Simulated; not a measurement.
The numbers below are computed, except where a source is named.
Species: Nd V. Configuration: [Xe] 4f1.5 6p0.5 (fractional occupations, a model configuration). Level of theory: scalar-relativistic Kohn-Sham, r2SCAN, spin-unpolarised, spherical densities, finite nucleus; meta-GGA in the generalised Kohn-Sham scheme; Fermi nuclear charge, rms radius 4.9123 fm (a radial shooting solver on a logarithmic mesh with Libxc functionals).

Local quantities along the radius. ELF = 1/(1 + alpha^2) is the electron localisation function; alpha = (tau - tau_W)/tau_unif compares the Pauli kinetic energy density with that of the uniform gas. tau is taken from the large components.

```
   r/bohr * ELF (the largest magnitude, 0.999, reaches the edge; | marks zero)
0.0009754 |                                                      *
 0.001311 |                                                      *
 0.001777 |                                                      *
  0.00239 |                                                      *
 0.003239 |                                                      *
 0.004354 |                                                      *
 0.005901 |                                                      *
 0.007934 |                                                      *
  0.01075 |                                                     *
  0.01446 |                                                   *
  0.01959 |                                           *
  0.02655 |                         *
   0.0357 |                 *
  0.04838 |                           *
  0.06505 |                                       *
  0.08816 |                                    *
   0.1185 |                    *
   0.1606 |                        *
    0.216 |                                        *
   0.2927 |                                *
   0.3935 |          *
   0.5333 |                                    *
    0.717 |                                     *
   0.9718 |               *
    1.307 |                             *
    1.771 |                                         *
    2.381 |           *
    3.226 |*
    4.338 |   *
    5.879 |*
    7.904 *
```

On this mesh the ELF has minima near r = 0.036, 0.14, 0.39, 0.97, 3.2 bohr, which separate the shells, and maxima near 0.076 (0.74), 0.25 (0.74), 0.62 (0.75), 1.8 (0.77).

Timing: the calculation behind this needed 0.14 s of wall time on one thread (processor not recorded).
